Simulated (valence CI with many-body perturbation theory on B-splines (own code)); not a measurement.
The numbers below are computed, except where a source is named.
# Run record, Lr38+

Level of theory: relativistic CI+MBPT: five valence electrons over a frozen Dirac-Fock core [Kr] 4d10 4f14, radial functions for each j: 5 s, 5 p, 4 d, 2 f, with the one-electron correlation potential Σ1 (screened to all orders), the two-electron term Σ2, the three-electron term Σ3, Breit, model QED; selected single and double excitations, second order for the rest, scaled by the run's own slope (own B-spline code, finite nucleus).

Command, and the settings that its task file holds:

```sh
python run_cv.py task.json out
```

```
atom Lr  Z=103  mass_number=266  rms_radius_fm=5.9465
core [Kr] 4d10 4f14
valence 5s2 5p3
avg = 1
basis = S
breit = 1
cap = 20000
capref = 1200
cscale = 1
de = 0.0
dress = 0
eps = 2e-08
extrap = 1
h = 0.27
hh = 1
l2 = 3
lcore = 6
maxit = 60
n2 = 5
natural = 1
nlev = 30
nno = [2, 2, 2, 1, 0]
nroot = 26
nsp = [3, 3, 2, 1, 0]
pt2 = 1
qed = 1
rpa = 1
s1 = 1
s2 = 1
s3 = 1
screen = 1
tol = 2e-05
whole = 1
```

It took 72 s on 1 thread of Arm Neoverse V1, with other jobs on the host.

Log. The first blocks belong to the next ion, which gives the ionisation energy. Fields: 2J, parity (1 odd), roots, reference size, generating configurations, candidates as configurations/state functions, variational space P, stored matrix elements, Davidson steps; e2 is the range of second-order energies in hartree. The first line gives the box (bohr), its intervals, the orbitals and the steps of their self-consistent field. Window is the range of levels sought, series limit the energy at which the first omitted orbital would enter, core excitation an estimate of the first excitation out of the core, left out the lowest levels not solved, and shifts from estimates the range by which levels moved from their first estimate, all in cm⁻¹.

```
rmax 3.8 intervals 57 orbitals 27 references ['5s2 5p3', '5s 5p4', '5s2 5p2 5d', '5s2 5p2 5f', '5p5'] scf 5 t 1.6
2J=0 par=0 roots 2 ref 16 generators 5 cand 1399/2138 P 522/726 nnz 0 it 0
2J=0 par=0 roots 2 ref 16 generators 9 cand 1500/2526 P 773/1127 nnz 0 it 0
   second order: generators 18 cand 2493/4316 e2 -0.00001 -0.00001
reference levels 509, estimated 39, window 2250522 1/cm; series limit 5677732, core excitation 2813153
2J=3 par=1 roots 3 ref 47 generators 7 cand 2268/20509 P 973/3991 nnz 2e+06 it 4
2J=3 par=1 roots 3 ref 47 generators 16 cand 4161/45072 P 1293/5919 nnz 3.7e+06 it 5
   second order: generators 30 cand 5317/60460 e2 -0.00006 -0.00003
2J=3 par=0 roots 4 ref 75 generators 6 cand 2250/16258 P 870/3993 nnz 1.9e+06 it 5
2J=3 par=0 roots 4 ref 75 generators 21 cand 4783/48497 P 1811/10136 nnz 9.6e+06 it 5
   second order: generators 34 cand 5860/71603 e2 -0.00006 -0.00002
2J=5 par=1 roots 2 ref 44 generators 6 cand 2664/21830 P 832/3994 nnz 1.9e+06 it 4
2J=5 par=1 roots 2 ref 44 generators 16 cand 5037/65594 P 1436/8155 nnz 6.5e+06 it 5
   second order: generators 28 cand 5933/86800 e2 -0.00007 -0.00005
2J=1 par=1 roots 2 ref 30 generators 6 cand 2387/12280 P 1064/3999 nnz 1.9e+06 it 4
2J=1 par=1 roots 2 ref 30 generators 13 cand 3879/24603 P 1666/6390 nnz 3.7e+06 it 5
   second order: generators 26 cand 5253/35695 e2 -0.00005 -0.00003
2J=5 par=0 roots 4 ref 82 generators 5 cand 1969/16254 P 840/3989 nnz 1.9e+06 it 4
2J=5 par=0 roots 4 ref 82 generators 22 cand 5622/68625 P 1842/11764 nnz 1.3e+07 it 5
   second order: generators 32 cand 5577/84718 e2 -0.00006 -0.00003
2J=1 par=0 roots 3 ref 46 generators 6 cand 2361/13659 P 1131/4000 nnz 1.8e+06 it 4
2J=1 par=0 roots 3 ref 46 generators 18 cand 4081/25323 P 1767/6727 nnz 4.1e+06 it 5
   second order: generators 27 cand 5661/38991 e2 -0.00004 -0.00003
2J=7 par=0 roots 2 ref 65 generators 3 cand 1586/21456 P 701/3987 nnz 2.2e+06 it 3
2J=7 par=0 roots 2 ref 65 generators 15 cand 5369/65011 P 1361/10041 nnz 1.2e+07 it 5
   second order: generators 26 cand 5733/83363 e2 -0.00004 -0.00004
left out: unestimated 3283055, estimated 2543326, shifts from estimates -35 to 4
operators 5.4
```

The Davidson iterations converged.

The last digits are not significant, and no measured levels were compared; by estimate large intervals hold to a few tenths of a per cent, small ones and those within an open d or f shell to about a per cent. The list stops below the first excitations out of the core.

| Quantity | Value |
| --- | --- |
| Valence energy | -301.7506 hartree |
| Ionisation energy | 1397.8 eV (NIST: 1410 ± 70 eV (theoretical)) |
| Reference configurations for the orbitals | 5s2 5p3, 5s 5p4, 5s2 5p2 5d, 5s2 5p2 5f, 5p5 |
| Radial orbitals | 27 |
| Box radius | 3.829 bohr |
| Largest variational space | 11764 |
| Lowest levels | (5s^2 5p1/2^2 5p3/2) J=3/2 0, (5s^2 5p1/2^2 5d3/2) J=3/2 1127500, (5s^2 5p1/2 5p3/2^2) J=3/2 1173200, (5s^2 5p1/2 5p3/2^2) J=5/2 1205500, (5s^2 5p1/2 5p3/2^2) J=1/2 1248100, (5s^2 5p1/2^2 5d5/2) J=5/2 1382300, (5s 5p1/2^2 5p3/2^2) J=5/2 1912000, (5s 5p1/2^2 5p3/2^2) J=1/2 2003700, (5s 5p1/2^2 5p3/2^2) J=3/2 2011200 cm⁻¹ |

Levels are named by their leading jj configuration (3d3/2^4 stands for four electrons in 3d with j = 3/2), which in mixed levels can hold well under half, so a name can repeat and another be missing.
